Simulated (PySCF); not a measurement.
**Bonding in `C=C[CH2][Ge@H]1[CH2][C@H](C)[CH2]1`**

C7H14Ge.
SMILES with atom numbers: `[CH2:1]=[CH:2][CH2:3][Ge@H:4]1[CH2:5][C@H:6]([CH3:7])[CH2:8]1` (hydrogens: H9, H10 on C1; H11 on C2; H12, H13 on C3; H14 on Ge4; H15, H16 on C5; H17 on C6; H18, H19, H20 on C7; H21, H22 on C8)

Cartesian coordinates in Å at the PBE0-D3(BJ)/def2-SVP level; atoms count from 1:
```xyz
22
C7H14Ge angstrom
C      3.2181    1.2819   -0.6086
C      2.9688   -0.0160   -0.4089
C      1.9615   -0.5709    0.5368
Ge     0.3200   -1.0869   -0.4271
C     -1.2911   -1.2864    0.7012
C     -1.6077    0.2073    0.4195
C     -3.0811    0.5746    0.3822
C     -0.8190    0.4512   -0.8957
H      2.7020    2.0595   -0.0353
H      3.9486    1.6131   -1.3504
H      3.5141   -0.7506   -1.0160
H      2.3431   -1.4611    1.0622
H      1.6662    0.1723    1.2941
H      0.6430   -2.1562   -1.4944
H     -1.2255   -1.5788    1.7590
H     -2.0182   -1.9477    0.2009
H     -1.1210    0.8036    1.2129
H     -3.2223    1.6460    0.1678
H     -3.6024    0.0043   -0.4045
H     -3.5766    0.3526    1.3410
H     -0.3856    1.4529   -1.0277
H     -1.4356    0.2181   -1.7798
```

Bond orders from the PBE0/pcSseg-1 density (PySCF). The structure is a single PBE0-D3(BJ)/def2-SVP conformer in the gas phase; no vibrational or solvent corrections. The calculation is non-relativistic, for germanium too.

Task: Where do the orders between heavy atoms depart from those drawn in the SMILES?

Result: The largest departure is 0.087, at C3–Ge4 (drawn single, 0.913).

Task: Set the Mayer orders of the bonds beside their lengths.

Result: 
| bond | drawn as | length (Å) | Mayer order |
| --- | --- | --- | --- |
| C1–C2 | double | 1.337 | 1.959 |
| C2–C3 | single | 1.489 | 1.035 |
| C3–Ge4 | single | 1.972 | 0.913 |
| Ge4–C5 | single | 1.977 | 0.962 |
| C5–C6 | single | 1.553 | 0.951 |
| C6–C7 | single | 1.519 | 1.047 |
| C6–C8 | single | 1.553 | 0.950 |
| C8–Ge4 | single | 1.970 | 0.974 |
| C1–H9 | single | 1.095 | 0.955 |
| C1–H10 | single | 1.093 | 0.951 |
| C2–H11 | single | 1.098 | 0.954 |
| C3–H12 | single | 1.102 | 0.927 |
| C3–H13 | single | 1.101 | 0.933 |
| Ge4–H14 | single | 1.545 | 0.935 |
| C5–H15 | single | 1.099 | 0.951 |
| C5–H16 | single | 1.103 | 0.934 |
| C6–H17 | single | 1.105 | 0.936 |
| C7–H18 | single | 1.102 | 0.961 |
| C7–H19 | single | 1.103 | 0.962 |
| C7–H20 | single | 1.102 | 0.961 |
| C8–H21 | single | 1.099 | 0.948 |
| C8–H22 | single | 1.103 | 0.935 |

Bonds between the same two heavy elements. C–C: lowest C6–C8 and C5–C6 (0.950, 1.553 Å), highest C1–C2 (1.959, 1.337 Å). C–Ge: lowest C3–Ge4 (0.913, 1.972 Å), highest C8–Ge4 (0.974, 1.970 Å); in 1 of the 3 pairs the longer bond (by over 0.003 Å) has the higher order (by 0.02 or more). Bonds named together lie within 0.004.

Task: Sum the orders of all bonds at each heavy atom with more than one neighbour and set the sums beside the valence in the SMILES.

Result: C1 3.865 (drawn 4), C2 3.948 (drawn 4), C3 3.808 (drawn 4), Ge4 3.784 (drawn 4), C5 3.798 (drawn 4), C6 3.884 (drawn 4), C7 3.931 (drawn 4), C8 3.807 (drawn 4). Orders between atoms that aren't bonded are not in these sums.

The Mayer order sums products of elements of PS (density times overlap matrix) between the two atoms' basis functions, so it depends on the basis set.

The PBE0/pcSseg-1 NMR shielding run behind this (22 atoms in its input) took 1.9 min of wall time on one thread of Arm Neoverse N1, with a peak memory of 1.2 GiB. The host was shared with other jobs.
